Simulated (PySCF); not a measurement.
Ionisation energy of Am⁷⁵⁺ by level of theory

Am⁷⁵⁺ [Ar] 3d2 (3F) → Am⁷⁶⁺ [Ar] 3d1 (2D), as a difference of total energies. All numbers are calculated (PySCF 2.14, scalar relativity by spin-free X2C-1e, in an even-tempered Gaussian basis (16 s from 26 bohr⁻², ratio 2.5; 13 p from 34 bohr⁻², ratio 2.5; 7 d from 34 bohr⁻², ratio 2.5; 4 f from 120 bohr⁻², ratio 2.7; 3 g from 180 bohr⁻², ratio 2.7)). Correlated levels: outer shells: [Ne] frozen; virtual orbitals above 40 to 60 times the deepest correlated orbital energy dropped. The calculations carry no spin-orbit coupling.

```tsv
method	ionisation energy (eV)
UHF	9637.0
LDA	9632.9
PBE	9635.3
PBE0	9636.1
r2SCAN	9638.8
PBEsol	9633.7
TPSS	9635.2
MP2 (outer shells)	9636.7
SCS-MP2 (outer shells)	9636.6
```

Spin-orbit coupling is strong in these open shells (close to jj coupling). The scalar numbers leave it out and a first-order estimate fails, so it can dominate the gap to the real levels.

Breit and QED terms and the two-electron picture change are absent.

For comparison: 9770 ± 100 eV (theoretical estimate listed by NIST; NIST Atomic Spectra Database, ionization energies).
